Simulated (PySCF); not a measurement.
cyclopropane (C3H6), singlet, geometry from GFN2-xTB; PBE0/6-31G* (PySCF).

A correct input:

Input for PySCF:
```python
from pyscf import gto, scf, dft

mol = gto.M(
    atom='''
C    -0.001647    0.863879    0.014277
C     0.749028   -0.430640    0.000480
C    -0.747382   -0.433240   -0.014757
H    -0.011940    1.440071    0.926921
H     0.006394    1.469948   -0.878830
H     1.270736   -0.710376   -0.902067
H     1.252402   -0.740253    0.903684
H    -1.267963   -0.744633    0.878021
H    -1.249629   -0.714756   -0.927730
''',
    basis='6-31g*',
    charge=0,
    spin=0,
    verbose=4,
)

mf = dft.RKS(mol)
mf.xc = 'pbe0'
mf.kernel()
mf.analyze()
```

It converges to -117.74504 Eh.

Edit:
```diff
     atom='''
-C    -0.001647    0.863879    0.014277
-C     0.749028   -0.430640    0.000480
-C    -0.747382   -0.433240   -0.014757
-H    -0.011940    1.440071    0.926921
-H     0.006394    1.469948   -0.878830
-H     1.270736   -0.710376   -0.902067
-H     1.252402   -0.740253    0.903684
-H    -1.267963   -0.744633    0.878021
-H    -1.249629   -0.714756   -0.927730
+C    -0.00164658    0.86387943    0.01427651
+C     0.74902842   -0.43063952    0.00048003
+C    -0.74738184   -0.43323991   -0.01475654
+H    -0,01194048    1.44007117    0.92692109
+H     0.00639391    1.46994805   -0.87882997
+H     1.27073624   -0.71037648   -0.90206703
+H     1.25240186   -0.74025335    0.90368403
+H    -1.26796296   -0.74463313    0.87802147
+H    -1.24962857   -0.71475626   -0.92772959
 ''',
```

**Question.** Predict the outcome of the edited job.

**Answer.** A coordinate of atom 4 has a decimal comma. PySCF reads the comma as a separator and, with no input error, puts that hydrogen at (0, 1194048, 1.44) Å, far from the remaining C3H5. The restricted SCF on these two separated radicals doesn't converge: `SCF not converged.`.

Edit:
```diff
     atom='''
-C    -0.001647    0.863879    0.014277
-C     0.749028   -0.430640    0.000480
-C    -0.747382   -0.433240   -0.014757
-H    -0.011940    1.440071    0.926921
-H     0.006394    1.469948   -0.878830
-H     1.270736   -0.710376   -0.902067
-H     1.252402   -0.740253    0.903684
-H    -1.267963   -0.744633    0.878021
-H    -1.249629   -0.714756   -0.927730
+C    -0.00164658    0.86387943    0.01427651
+C     0.74902842   -0.43063952    0.00048003
+C    -0.74738184   -0.43323991   -0.01475654
+H    -0.01194048    1.44007117
+H     0.00639391    1.46994805   -0.87882997
+H     1.27073624   -0.71037648   -0.90206703
+H     1.25240186   -0.74025335    0.90368403
+H    -1.26796296   -0.74463313    0.87802147
+H    -1.24962857   -0.71475626   -0.92772959
 ''',
```

**Question.** Predict the outcome of the edited job.

**Answer.** The z coordinate of atom 4 was lost. The program stops before any SCF cycle: `ValueError: Coordinates error in H    -0.01194048    1.44007117`.

Edit:
```diff
 mf.xc = 'pbe0'
-mf.kernel()
-mf.analyze()
+mf.kernel
+print('E =', mf.e_tot)
```

**Question.** Predict the outcome of the edited job.

**Answer.** mf.kernel was named but not called. No SCF is run; the script ends without an error and prints an energy of 0.
